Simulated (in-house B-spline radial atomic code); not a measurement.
## One electron outside the [Ar] 3d10 core: At LVII (At56+)

Computed with a B-spline radial code for spherical atoms, no-pair Dirac-Coulomb Hamiltonian, finite nucleus. Rungs: frozen-core Dirac-Hartree-Fock (DHF); Brueckner orbitals from the second-order correlation potential; the same with the Coulomb interaction screened by the core and the hole-particle interaction summed; Breit and QED terms from differences of relaxed Dirac-Fock atoms, where computed. Partial waves beyond l = 6 are extrapolated. The tables show a selection of states; those near core-excited levels, with erratic corrections or far from their DHF start are never shown.

Removal energies (eV):

```tsv
state	DHF	second order	screened	Breit + QED	final
4s1/2	3654.45	3656.55	3656.46	-6	3650.46
4p1/2	3527.65	3529.93	3529.84	-5.6	3524.24
4p3/2	3314.58	3316.44	3316.37	-3.38	3313
4d3/2	3125.58	3127.8	3127.71	-2.36	3125.36
4d5/2	3080.49	3082.54	3082.46	-1.58	3080.88
4f5/2	2881.48	2883.55	2883.49	-	-
4f7/2	2868.37	?	?	?	?
5s1/2	2200.1	?	?	?	?
5p1/2	2138.09	2139.29	2139.22	-2.59	2136.63
5p3/2	2037.04	2038.09	2038.03	-1.59	2036.44
```

(1) What does correlation do to 5s1/2?

(2) What does correlation do to 4f7/2?

(3) How does the lowest state compare with the NIST ionisation energy?

Electric-dipole lines from 4s1/2 (reduced matrix elements in atomic units, length form, static core polarisation, sign of DHF taken positive):

```tsv
upper	DHF	+ core polarisation	+ Brueckner	λ (nm)	A (s⁻¹)
4p1/2	0.2583	0.2511	0.2509	9.8231	6.73e+10
4p3/2	0.3759	0.3659	0.3657	3.674	1.37e+12
```

Magnetic hyperfine constants per unit nuclear g factor (MHz, nucleus as a uniformly magnetised ball; they apply to isotopes with nuclear spin):

| state | DHF | + core polarisation | + Brueckner |
| --- | --- | --- | --- |
| 4s1/2 | 3.527e+06 | 3.629e+06 | 3.639e+06 |
| 4p1/2 | 1.191e+06 | 1.228e+06 | 1.231e+06 |
| 4p3/2 | 105700 | 108500 | 108900 |
| 5s1/2 | 1.648e+06 | 1.691e+06 | 1.694e+06 |
| 5p1/2 | 563000 | 578200 | 579200 |
| 5p3/2 | 50990 | 51740 | 51840 |

## Answers

(1) It adds 1.114 eV to the removal energy in second order and 1.049 eV with screening; Breit and QED add -2.75 eV, for a final 2198.39 eV.

(2) It adds 1.943 eV to the removal energy in second order and 1.895 eV with screening, giving 2870.26 eV before Breit and QED terms, which weren't computed for this state.

(3) 4s1/2 is bound by 3650.5 eV, without recoil; NIST lists 3649 ± 3 eV (semi-empirical), a difference of +1.5 eV.

The run behind this needed 79 s of wall time on one thread (processor not recorded).
